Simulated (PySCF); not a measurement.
Cl2 (SMILES ClCl), singlet, at a GFN2-xTB geometry.

PySCF was given this input:
```python
from pyscf import gto, scf, dft

mol = gto.Mole()
mol.atom = '''
    Cl   -0.000000   -0.000000   -1.008426
    Cl    0.000000    0.000000    1.008426
'''
mol.basis = '6-31g*'
mol.charge = 0
mol.spin = 0
mol.verbose = 4
mol.build()

mf = dft.RKS(mol)
mf.xc = 'wb97x_v'
mf.kernel()
```

Q: What does this run give for the HOMO-LUMO gap, dipole moment, number of basis functions, total energy, nuclear repulsion energy?

A: 
The HOMO-LUMO gap comes out as 10.17 eV and the dipole moment comes out as 0.00 D. The number of basis functions is 36. The total energy is -920.1732 Eh and the nuclear repulsion energy is 75.8272 Eh.
